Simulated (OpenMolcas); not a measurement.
## Pa+: the spin-orbit constant, worked from levels

- Program: OpenMolcas 26.06
- Basis: ANO-RCC-VQZP [10s9p7d5f3g2h]
- Scalar Hamiltonian: DKH2, point nucleus
- Active space: 2 electrons in 7 orbitals (5f)
- State averaging: 2S+1 = 3 even, 21 roots; 2S+1 = 1 even, 28 roots (27 in the spin-orbit step)
- Spin-orbit coupling: RASSI with atomic mean-field integrals over the reference wave functions, term energies averaged over their components

Methods: CASSCF; SS-CASPT2, IPEA 0.25 Eh, imaginary shift 0.1 Eh (closed shells correlated: 6s 6p 7s).

**The spin-orbit constant.** For the Hund term 3H of f2, E(J) = (A/2) J(J+1) + constant and ζ = 2S·A = 2A. From J = 4 to J = 6 the energy changes by 11 A.

```json
{"Source": "CASSCF", "E(6) - E(4)": "9283.9", "A": "844.0", "ζ": "1688"}
{"Source": "SS-CASPT2", "E(6) - E(4)": "9316.6", "A": "847.0", "ζ": "1694"}
```

All in cm-1. Both methods take the spin-orbit matrix elements from the reference wave functions, so the second can move ζ only through the term energies and any multistate remixing. Second-order mixing with other terms is absorbed into this ζ.

CASPT2 breaks the degeneracy within a term, and the mean is taken; among the terms shown or strongly mixed into the levels shown the widest spread is 180 cm-1 (5f2 7s2 3H, SS-CASPT2). Some high roots are left out of the spin-orbit mixing, which shifts the levels that they would mix with. With the s shell closed, the reference lacks s² → p² mixing. Without dynamic correlation excited terms often stand tens of per cent too high (terms of higher spin than the ground term too low), and those without a measured partner can miss by more than the paired ones (holds for CASSCF). Only configurations of the active space appear.

Of two timed runs behind this, the shorter took 28 s of wall time and the longer 1.9 min, on one thread of Intel Xeon Platinum 8488C (Sapphire Rapids). Launch command: `OMP_NUM_THREADS=1 MOLCAS_MEM=2252 MOLCAS_PROJECT=a pymolcas a.inp > a.log`. The hosts were shared with other jobs.
